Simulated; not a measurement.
Reactions of `[OH][GeH]([F])[SiH2]Cl`.

Gas-phase electronic energies from the program, PBE0-D4/def2-TZVP geometries. CCSD(T)/CBS adds triple-zeta CCSD(T) − MP2 to the extrapolated MP2 energy (def2 sets, frozen cores). This one scheme is used for every species. DFT in def2-TZVPP. For Ge outer-core shells are correlated without core-valence functions, which leaves a few kJ/mol of doubt a bond. Scalar relativity is left out up to krypton. Each species was taken in one conformer, which may not be the lowest.

| reaction | CCSD(T)/CBS(def2) (eV) |
| --- | --- |
| `[OH][GeH]([F])[SiH2]Cl` + PH₃ → `P[SiH2]Cl` + `[OH][GeH2][F]` | ? |
| `[OH][GeH]([F])[SiH2]Cl` + `C=C[NH][GeH3]` → `C=C[N]([GeH3])[SiH2]Cl` + `[OH][GeH2][F]` | -0.71 |
| `[OH][GeH]([F])[SiH2]Cl` + `CCOCN` → `N[CH2][GeH]([OH])[F]` + `CCO[SiH2]Cl` | -1.37 |
| `[OH][GeH]([F])[SiH2]Cl` + `S[Si](Cl)(Cl)Cl` → `Cl[SiH2]S[Si](Cl)(Cl)Cl` + `[OH][GeH2][F]` | -0.61 |

Question: Fill in the missing values. (An estimate is asked.)

Answer: the program gave: `[OH][GeH]([F])[SiH2]Cl` + PH₃ → `P[SiH2]Cl` + `[OH][GeH2][F]`: -0.14 eV.

Largest T1 diagnostic: 0.013, for PH₃.

Wall-clock times of runs on species here: PBE0-D4/def2-TZVP vibrational analysis (6 runs), 8.5 s to 5.1 min each. They ran on 2 to 4 threads of various AMD EPYC and Arm Neoverse processors (where recorded). Some shared hosts; development build.
